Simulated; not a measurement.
Reactions of CH7FGeSi (`F[SiH2][CH2][GeH3]`).

Gas-phase electronic energies from the program, PBE0-D4/def2-TZVP geometries. CBS: MP2 limit from def2 TZ/QZ plus the TZ coupled-cluster correction, frozen cores. This one scheme is used for every species. For Ge outer-core shells are correlated without core-valence functions, which leaves a few kJ/mol of doubt a bond. Scalar relativity is left out up to krypton. Each species was taken in one conformer, which may not be the lowest.

Problem. Order these by ΔE at CCSD(T)/CBS, lowest first. (Estimate.)
A. `F[SiH2][CH2][GeH3]` + `[OH][GeH2][F]` → `[F][GeH2][O][GeH3]` + `C[SiH2]F`
B. `F[SiH2][CH2][GeH3]` + CH₃OH → `COC[SiH2]F` + GeH₄
C. `F[SiH2][CH2][GeH3]` + `C=C[Si](O)(O)F` → `O[Si](O)(F)[SiH2]F` + `C=C[CH2][GeH3]`
D. `F[SiH2][CH2][GeH3]` + `F[SiH](Cl)[NH][GeH3]` → `F[SiH](F)[CH2][GeH3]` + `Cl[SiH2][NH][GeH3]`
E. `F[SiH2][CH2][GeH3]` + `NC1O[SiH2]1` → `N[SiH2][CH2][GeH3]` + `FC1O[SiH2]1`
F. `F[SiH2][CH2][GeH3]` + `[CH3][AlH][SiH2]F` → `F[SiH2][AlH][GeH3]` + `CC[SiH2]F`

Solution. A (-9.5 kcal/mol), D (-1.4 kcal/mol), F (+4.0 kcal/mol), C (+18.1 kcal/mol), B (+24.6 kcal/mol), E (+27.5 kcal/mol).

Largest T1 diagnostic: 0.015, for `FC1O[SiH2]1`.

Wall-clock times of runs on species here: PBE0-D4/def2-TZVP vibrational analysis (13 runs), 17 s to 4.1 min each. They ran on 2 to 4 threads of various AMD EPYC, Arm Neoverse and Intel Xeon processors (where recorded), plus one NVIDIA H100 GPU for one of the runs. Some shared hosts and GPUs; development build.
